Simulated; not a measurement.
Values are calculated unless marked as measured or tabulated.
Species: Bi75+. Configuration: [He] 2s2 2p4. Code: a radial shooting solver on a logarithmic mesh with Libxc functionals. Model: scalar-relativistic Kohn-Sham, SCAN, spin-polarised, spherical densities, finite nucleus; open shells are filled with parallel spins first (spin-orbit coupling, left out, can overturn this in heavy ions); meta-GGA in the generalised Kohn-Sham scheme; Fermi nuclear charge, rms radius 5.5211 fm.

Normalised radial functions P(r) = r R(r), r in bohr:

r          1s down    2s up
0.0008358   2.0717   0.7964
0.001151    2.6062   0.9973
0.001585    3.2456   1.2335
0.002183    3.9867   1.4996
0.003006    4.8059   1.7787
0.00414     5.6463   2.0355
0.005701    6.4033   2.2065
0.007851    6.9177   2.1931
0.01081     6.9908   1.8645
0.01489     6.4449   1.0881
0.02034     5.2750  -0.1547
0.02801     3.6230  -1.7847
0.03858     1.9656  -3.3247
0.05312     0.7717  -4.0905
0.07316     0.1943  -3.6196
0.1007      0.0266  -2.2200
0.1387      0.0016  -0.8575
0.1911      0.0000  -0.1795
0.2631      0.0000  -0.0164
0.3624      0.0000  -0.0005
0.499       0.0000  0.0000

1s down: eigenvalue -98825 eV, 0 radial nodes, <r> = 0.0158 bohr, 90 % of the charge inside 0.0289 bohr. 2s up: eigenvalue -23746 eV, 1 radial node at r = 0.0197 bohr, <r> = 0.0649 bohr, 90 % of the charge inside 0.101 bohr.

Empty levels of this run are not shown, since the potential may be unsettled where no density lies.

Time and hardware: the run behind this needed 0.13 s on one thread (processor not recorded).
